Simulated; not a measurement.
C₁₀H₂₄HfN₄⁺, that is cis-HfMe2(amdMe)2 with one electron fewer. Total charge 1; doublet. Geometry PBE-D4/def2-SVP.

```csv
atom,x (Å),y (Å),z (Å)
Hf1,-0.599,0.197,0.154
C2,-1.496,2.340,0.119
H3,-1.026,2.950,-0.678
H4,-1.406,2.833,1.107
H5,-2.561,2.133,-0.121
C6,-2.170,-0.748,1.425
H7,-3.174,-0.501,1.015
H8,-2.135,-0.411,2.484
H9,-2.055,-1.855,1.412
N10,1.131,1.394,0.970
C11,1.665,2.734,0.961
C12,1.477,0.485,1.905
C13,2.414,0.773,3.038
N14,0.836,-0.674,1.685
C15,0.982,-1.851,2.505
H16,1.326,3.328,1.842
H17,1.334,3.266,0.051
H18,2.778,2.734,0.977
H19,2.016,1.603,3.657
H20,3.395,1.112,2.646
H21,2.575,-0.104,3.689
H22,0.507,-2.714,2.001
H23,0.475,-1.730,3.491
H24,2.045,-2.106,2.704
N25,-1.507,-0.055,-1.877
C26,-2.652,0.323,-2.673
C27,-0.548,-0.885,-2.332
C28,-0.556,-1.491,-3.701
N29,0.391,-1.078,-1.388
C30,1.549,-1.925,-1.530
H31,-2.356,0.783,-3.642
H32,-3.265,1.061,-2.122
H33,-3.304,-0.549,-2.906
H34,-0.538,-0.689,-4.467
H35,-1.495,-2.061,-3.861
H36,0.304,-2.161,-3.873
H37,1.966,-2.139,-0.527
H38,2.355,-1.427,-2.117
H39,1.321,-2.893,-2.025
```

In the def2 sets Hf takes a core potential; there is no spin–orbit coupling. Single mean-field runs in def2-TZVP are fitted with def2-universal-jkfit. No other spin state of charge 1 was run. The name describes the singlet; other states may take another shape.

Problem. Estimate the α-spin orbital energies around the gap (eV) with PBE-D4/def2-TZVP, PBE0-D4/def2-TZVP.

Solution. 
```csv
orbital,PBE-D4/def2-TZVP,PBE0-D4/def2-TZVP
HOMO−5,-11.25,-12.65
HOMO−4,-10.36,-11.74
HOMO−3,-9.71,-11.20
HOMO−2,-9.39,-10.79
HOMO−1,-8.99,-10.35
HOMO,-8.79,-9.87
LUMO,-5.31,-4.39
LUMO+1,-5.11,-4.07
LUMO+2,-4.44,-3.52
LUMO+3,-4.03,-3.14
LUMO+4,-3.56,-2.82
LUMO+5,-3.27,-2.18
β HOMO,-8.63,-9.40
β LUMO,-8.36,-8.06
```

Wall times with 39 atoms in the input: PBE-D4/def2-TZVP single point, 9.5 s; PBE0-D4/def2-TZVP single point, 12 s. They ran on one NVIDIA H100 GPU, with 2 threads of AMD EPYC 7R13. Launch command: `dft run in.yaml --threads 2 --pin off --events-out ev --progress --plain --max-ram 20480MiB --backend cuda --devices 0, --max-vram 18GiB`. This isn't a like-for-like benchmark. The hosts and some GPUs were shared, so the times are rough. The program was a development build.
